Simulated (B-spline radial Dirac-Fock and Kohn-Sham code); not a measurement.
# Scattering functions of Bk⁵⁰⁺

System: Bk⁵⁰⁺, 1s2 2s2 2p6 3s2 3p6 3d10 4s2 4p6 4d10 4f1.

The computed values come from an atomic code on a B-spline grid: configuration-average Dirac-Fock orbitals. f₀ is the Fourier transform of the spherical electron density, S the Waller-Hartree incoherent function, and s = sin θ/λ. The electron scattering factor follows from the Mott-Bethe formula f_e = 0.023934 Å⁻¹·(Z − f₀)/s².

```csv
s (Å⁻¹),f₀,S,f_e (Å)
0,47.000,0.000,–
0.06,46.940,0.048,332.813
0.07,46.919,0.065,244.620
0.09,46.866,0.107,148.136
0.12,46.762,0.190,83.499
0.15,46.630,0.296,53.581
0.19,46.408,0.473,33.542
0.23,46.136,0.688,23.013
0.29,45.638,1.079,14.617
0.37,44.814,1.718,9.124
0.47,43.552,2.677,5.791
0.59,41.745,4.010,3.799
0.74,39.149,5.853,2.529
0.93,35.549,8.294,1.700
1.17,30.938,11.312,1.155
1.47,25.732,14.794,0.789
1.86,20.580,18.837,0.529
2.34,16.636,23.134,0.351
2.94,13.752,27.358,0.231
3.7,10.942,31.135,0.150
4.66,7.944,34.478,0.098
5.87,5.719,37.516,0.063
7.39,4.550,40.186,0.041
```

f₀ starts at the number of electrons, 47, and has fallen to half at s ≈ 1.64 Å⁻¹. The sum of ⟨r²⟩ over the electrons is 2.248 bohr². For an ion f_e diverges as s goes to zero, because of the net charge.
